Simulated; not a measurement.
Consider the hydrogenolysis of the Si–S bond: `BS[SiH2]BC` + H₂ → `CB[SiH3]` + `BS`.

Gas-phase electronic energies from the program, PBE0-D4/def2-TZVP geometries. CCSD(T)/CBS is the MP2 limit (def2-TZVPP, def2-QZVPP) plus CCSD(T) − MP2 in def2-TZVPP, frozen cores. This one scheme is used for every species. Functionals use def2-TZVPP. One conformer a species, not always the lowest.

(1) Is it downhill or uphill in electronic energy at CCSD(T)/CBS, and by how much? (Best estimate.)

(2) What do these levels give: PBE-D4, PBE0-D4, ωB97X-V, B2PLYP, PBE, HF/def2-TZVPP, MP2/def2-TZVPP, SCS-MP2/def2-TZVPP, CCSD(T)/def2-TZVPP, SCS-MP2/def2-QZVPP, MP2/CBS(def2), CCSD/CBS(def2)? (Best estimate.)

Largest T1 diagnostic among the species: 0.015.

Answers

(1) The calculation gave: Uphill: ΔE = +35.3 kJ/mol.

(2) Computed: PBE-D4 37.9, PBE0-D4 34.5, ωB97X-V 27.8, B2PLYP 24.9, PBE 28.0, HF/def2-TZVPP 3.4, MP2/def2-TZVPP 41.0, SCS-MP2/def2-TZVPP 31.3, CCSD(T)/def2-TZVPP 29.1, SCS-MP2/def2-QZVPP 34.8, MP2/CBS(def2) 47.1, CCSD/CBS(def2) 28.7 kJ/mol.

In def2-TZVPP, CCSD(T) changes the Hartree–Fock value by +25.7 kJ/mol (the triples alone add +6.6 kJ/mol) and MP2 changes it by +37.6 kJ/mol. The D4 term adds +15.9 kJ/mol with B3LYP and +9.0 kJ/mol with PBE0; it sums over pairs of atoms, weighted by their polarisabilities, and B3LYP, whose exchange is more repulsive, gets the larger term.

B3LYP here is the variant with VWN-RPA as its local correlation; programs differ in this.

Wall times of runs on species here (2 to 13 atoms): PBE-D4/def2-TZVPP single point (4 runs), 0.1 to 5.5 s each; wB97X-V/def2-TZVPP single point (4 runs), 0.15 to 17 s each; PBE0-D4/def2-TZVP relaxation (4 runs), 0.15 s to 2 min each; MP2/def2-QZVPP single point (2 runs), 21 to 50 s each. They ran on 2 to 4 threads of AMD EPYC 7R13 or Arm Neoverse N1 (where recorded). Some hosts were shared, so the times are rough. The program was a development build.
